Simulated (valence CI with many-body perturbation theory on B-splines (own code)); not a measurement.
## A CI+MBPT run for Th LXIX

Computed by valence CI with perturbative core correlation (CI+MBPT): four valence electrons over a frozen Dirac-Fock core [Ar], radial functions for each j: 6 s, 6 p, 5 d, 5 f, 1 g, with the two-electron term Σ2, the three-electron term Σ3, Breit, model QED; selected single and double excitations, second order for the rest, scaled by the run's own slope (own B-spline code, finite nucleus).

Command, and the settings that its task file holds:

```sh
python run_cv.py task.json out
```

```
atom Th  Z=90  mass_number=232  rms_radius_fm=5.7848
core [Ar]
valence 3d4
avg = 1
basis = S
breit = 1
cap = 10000
capref = 1200
cscale = 1
de = 0.0
dress = 0
eps = 2e-08
extrap = 1
h = 0.27
hh = 1
l2 = 3
lcore = 6
maxit = 60
n2 = 5
natural = 1
nlev = 20
nno = [3, 3, 3, 3, 1]
nroot = 26
nsp = [3, 3, 2, 2, 0]
pt2 = 1
qed = 1
rpa = 1
s1 = 0
s2 = 1
s3 = 1
screen = 1
tol = 2e-05
whole = 1
```

It took 16 s on 1 thread of Arm Neoverse V1, with other jobs on the host.

Log. The first blocks belong to the next ion, which gives the ionisation energy. Fields: 2J, parity (1 odd), roots, reference size, generating configurations, candidates as configurations/state functions, variational space P, stored matrix elements, Davidson steps; e2 is the range of second-order energies in hartree. The first line gives the box (bohr), its intervals, the orbitals and the steps of their self-consistent field. Window is the range of levels sought, series limit the energy at which the first omitted orbital would enter, core excitation an estimate of the first excitation out of the core, left out the lowest levels not solved, and shifts from estimates the range by which levels moved from their first estimate, all in cm⁻¹.

```
rmax 1.7 intervals 54 orbitals 40 references ['3d4', '3d3 4s', '3d3 4p'] scf 3 t 0.7
2J=3 par=0 roots 2 ref 27 generators 3 cand 795/1922 P 425/1000 nnz 0 it 0
2J=3 par=0 roots 2 ref 27 generators 3 cand 386/949 P 689/1709 nnz 0 it 5
   second order: generators 4 cand 122/240 e2 -0.00000 -0.00000
reference levels 556, estimated 19, window 2537516 1/cm; series limit 43567885, core excitation 3171895
2J=0 par=0 roots 2 ref 17 generators 3 cand 313/515 P 937/1697 nnz 0 it 3
2J=0 par=0 roots 2 ref 17 generators 4 cand 221/371 P 1043/1910 nnz 0 it 3
   second order: generators 5 cand 497/1019 e2 -0.00000 -0.00000
2J=2 par=0 roots 2 ref 36 generators 3 cand 670/2870 P 755/3549 nnz 3.2e+06 it 4
2J=2 par=0 roots 2 ref 36 generators 3 cand 447/1857 P 1040/4918 nnz 5.6e+06 it 4
   second order: generators 3 cand 162/488 e2 -0.00000 -0.00000
2J=8 par=0 roots 2 ref 42 generators 3 cand 818/5042 P 539/3551 nnz 3.5e+06 it 4
2J=8 par=0 roots 2 ref 42 generators 4 cand 644/4031 P 1060/6794 nnz 1.1e+07 it 4
   second order: generators 4 cand 123/788 e2 -0.00001 -0.00000
2J=4 par=0 roots 2 ref 51 generators 3 cand 856/5217 P 549/3566 nnz 3.4e+06 it 4
2J=4 par=0 roots 2 ref 51 generators 4 cand 685/4201 P 1065/6807 nnz 1.1e+07 it 4
   second order: generators 4 cand 169/960 e2 -0.00001 -0.00000
2J=6 par=0 roots 2 ref 49 generators 3 cand 867/5710 P 481/3558 nnz 3.7e+06 it 4
2J=6 par=0 roots 2 ref 49 generators 3 cand 723/4700 P 1021/7343 nnz 1.3e+07 it 4
   second order: generators 4 cand 961/8289 e2 -0.00001 -0.00000
left out: unestimated 4339816, estimated 2928573, shifts from estimates -132 to 1
operators 1.1
```

The Davidson iterations converged. The settings are bad on purpose, so the numbers may not be properties of the ion.

No measured spectrum was set against this ion. As an estimate, large intervals hold to a few tenths of a per cent, small ones and those within an open d or f shell to about a per cent. The list stops below the first excitations out of the core. Only levels of the ground parity were solved; by the run's estimate the other parity begins above the list, which can be wrong where configurations are misplaced.

- Valence energy: -1241.871 hartree
- Ionisation energy: 8177.2 eV (NIST: 8180 ± 50 eV (theoretical))
- Reference configurations for the orbitals: 3d4, 3d3 4s, 3d3 4p
- Radial orbitals: 40
- Box radius: 1.661 bohr
- Largest variational space: 7343
- Lowest levels: (3d3/2^4) J=0 0, (3d3/2^3 3d5/2) J=1 1383900, (3d3/2^3 3d5/2) J=4 1496600, (3d3/2^3 3d5/2) J=2 1548800, (3d3/2^3 3d5/2) J=3 1579200 cm⁻¹

Levels are named by their leading jj configuration (3d3/2^4 stands for four electrons in 3d with j = 3/2), which in mixed levels can hold well under half, so a name can repeat and another be missing.
